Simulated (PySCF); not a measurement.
Members of one series of related molecules.

All values: PBE0/pcSseg-1 (PySCF) at GFN2-xTB geometries, gas phase, one conformer each.

**Question.** Rank by HOMO energy, highest first.
A. `Cl[SiH2]C1=C(OCC2CC2)C1`
B. `[SiH3]OCOC1=C([SiH2]Cl)C1`
C. `COCOC1=C([SiH2]Cl)C1`

**Answer.** A (-6.65 eV), C (-6.82 eV), B (-7.01 eV).

All values together:

```
                   SMILES                    change      formula  μ (D)  HOMO (eV)  LUMO (eV)  lowest IAO charge (e)  highest IAO charge (e)  lowest Hirshfeld charge (e)  highest Hirshfeld charge (e)
       COC1=C([SiH2]Cl)C1                    parent    C4H7ClOSi   0.60      -6.73       0.05             -0.440 (C)             +0.823 (Si)                   -0.166 (C)                   +0.346 (Si)
  Cl[SiH2]C1=C(OCC2CC2)C1    H on C replaced by cPr   C7H11ClOSi   3.35      -6.65      -0.35             -0.441 (C)             +0.805 (Si)                   -0.165 (C)                   +0.333 (Si)
    C=CCOC1=C([SiH2]Cl)C1  H on C replaced by vinyl    C6H9ClOSi   3.00      -6.76      -0.46             -0.427 (C)             +0.816 (Si)                   -0.162 (C)                   +0.334 (Si)
     COCOC1=C([SiH2]Cl)C1   H on C replaced by OCH3   C5H9ClO2Si   1.02      -6.82      -0.14             -0.440 (C)             +0.818 (Si)                   -0.164 (C)                   +0.350 (Si)
  CC(C)COC1=C([SiH2]Cl)C1    H on C replaced by iPr   C7H13ClOSi   3.42      -6.65      -0.28             -0.439 (C)             +0.810 (Si)                   -0.163 (C)                   +0.335 (Si)
[SiH3]OCOC1=C([SiH2]Cl)C1  H on C replaced by OSiH3  C4H9ClO2Si2   2.34      -7.01      -0.60             -0.630 (O)             +0.860 (Si)                   -0.219 (O)                   +0.377 (Si)
     CCCOC1=C([SiH2]Cl)C1   H on C replaced by C2H5   C6H11ClOSi   3.12      -6.72      -0.39             -0.438 (C)             +0.810 (Si)                   -0.163 (C)                   +0.335 (Si)
```

Conformers: `[CH3:1][O:2][C:3]1=[C:4]([SiH2:5][Cl:6])[CH2:7]1` with C1–O2–C3–C4 -1°, C3–C4–Si5–Cl6 -1°; `[Cl:1][SiH2:2][C:3]1=[C:4]([O:5][CH2:6][CH:7]2[CH2:8][CH2:9]2)[CH2:10]1` with Cl1–Si2–C3–C4 133°, C3–C4–O5–C6 6°, C4–O5–C6–C7 90°, O5–C6–C7–C8 -156°; `[CH2:1]=[CH:2][CH2:3][O:4][C:5]1=[C:6]([SiH2:7][Cl:8])[CH2:9]1` with C1–C2–C3–O4 -139°, C2–C3–O4–C5 70°, C3–O4–C5–C6 3°, C5–C6–Si7–Cl8 118°; `[CH3:1][O:2][CH2:3][O:4][C:5]1=[C:6]([SiH2:7][Cl:8])[CH2:9]1` with C1–O2–C3–O4 76°, O2–C3–O4–C5 -97°, C3–O4–C5–C6 -7°, C5–C6–Si7–Cl8 -9°; `[CH3:1][CH:2]([CH3:3])[CH2:4][O:5][C:6]1=[C:7]([SiH2:8][Cl:9])[CH2:10]1` with C1–C2–C4–O5 66°, C2–C4–O5–C6 -98°, C4–O5–C6–C7 -4°, C6–C7–Si8–Cl9 -137°; `[SiH3:1][O:2][CH2:3][O:4][C:5]1=[C:6]([SiH2:7][Cl:8])[CH2:9]1` with Si1–O2–C3–O4 41°, O2–C3–O4–C5 68°, C3–O4–C5–C6 3°, C5–C6–Si7–Cl8 97°; `[CH3:1][CH2:2][CH2:3][O:4][C:5]1=[C:6]([SiH2:7][Cl:8])[CH2:9]1` with C1–C2–C3–O4 180°, C2–C3–O4–C5 -75°, C3–O4–C5–C6 -3°, C5–C6–Si7–Cl8 -122°.

**Question.** Give the shifts from the parent, `COC1=C([SiH2]Cl)C1`.

**Answer.** 
| SMILES | change in μ (D) | change in HOMO (eV) | change in LUMO (eV) |
| --- | --- | --- | --- |
| Cl[SiH2]C1=C(OCC2CC2)C1 | +2.75 | +0.08 | -0.40 |
| C=CCOC1=C([SiH2]Cl)C1 | +2.40 | -0.03 | -0.51 |
| COCOC1=C([SiH2]Cl)C1 | +0.42 | -0.09 | -0.19 |
| CC(C)COC1=C([SiH2]Cl)C1 | +2.82 | +0.08 | -0.33 |
| [SiH3]OCOC1=C([SiH2]Cl)C1 | +1.74 | -0.28 | -0.65 |
| CCCOC1=C([SiH2]Cl)C1 | +2.52 | +0.01 | -0.44 |

Cost: 7 timed runs behind this (PBE0/pcSseg-1 NMR shielding; inputs of 14 to 23 atoms) needed 24 s to 1.8 min of wall time each (median 53 s), on one thread of various Arm Neoverse and Intel Xeon processors. The hosts were shared with other jobs.
